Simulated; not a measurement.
Eu, 63 electrons, occupied as [Kr] 4d10 4f7 5s1 5p6 6s2 5f1 (not the ground configuration).

Method: scalar-relativistic Kohn-Sham, PBEsol, spin-polarised, spherical densities, finite nucleus; open shells are filled with parallel spins first (spin-orbit coupling, left out, can overturn this in heavy ions); Fermi nuclear charge, rms radius 5.1115 fm; computed with a radial shooting solver on a logarithmic mesh with Libxc functionals.

Energy parts (Ry):
total: -21676.2368
kinetic: 23217.2337
electron-nucleus: -52798.3617
Hartree: 8381.4130
exchange-correlation: -476.5217

Orbitals (lengths in bohr, moments of r in powers of bohr; <r^-3> diverges for s and p1/2):
| orbital | occ. | eigenvalue (Ry) | <r^-3> |
|---|---|---|---|
| 1s up | 1 | -3553.826 | - |
| 1s down | 1 | -3553.818 | - |
| 2s up | 1 | -584.2075 | - |
| 2s down | 1 | -584.1986 | - |
| 2p up | 3 | -520.7103 | 10770 |
| 2p down | 3 | -520.7025 | 10770 |
| 3s up | 1 | -129.1362 | - |
| 3s down | 1 | -128.9542 | - |
| 3p up | 3 | -109.3699 | 2242 |
| 3p down | 3 | -109.1888 | 2247 |
| 3d up | 5 | -82.89599 | 303.6 |
| 3d down | 5 | -82.75514 | 304.4 |
| 4s up | 1 | -26.35415 | - |
| 4s down | 1 | -25.92454 | - |
| 4p up | 3 | -19.85509 | 496.6 |
| 4p down | 3 | -19.42505 | 496.3 |
| 4d up | 5 | -10.79898 | 55.82 |
| 4d down | 5 | -10.36547 | 55.78 |
| 4f up | 7 | -1.07763 | 7.099 |
| 4f down | 0 | -0.67523 | 6.747 |
| 5s up | 1 | -4.11305 | - |
| 5s down | 0 | -3.79956 | - |
| 5p up | 3 | -2.50959 | 71.17 |
| 5p down | 3 | -2.26554 | 64.75 |
| 5d up | 0 | -0.63957 | 3.892 |
| 5d down | 0 | -0.54128 | 3.045 |
| 5f up | 1 | -0.03362 | 0.001397 |
| 6s up | 1 | -0.62107 | - |
| 6s down | 1 | -0.58934 | - |
| 6p up | 0 | -0.33905 | 7.650 |
| 6p down | 0 | -0.32126 | 7.149 |

The highest occupied level is 5f up at -0.457 eV. The configuration is held as typed, so some empty levels lie below it. Spin moment in Bohr magnetons: 9.

Time and hardware: the calculation behind this took 0.32 s of wall time on one thread (processor not recorded).
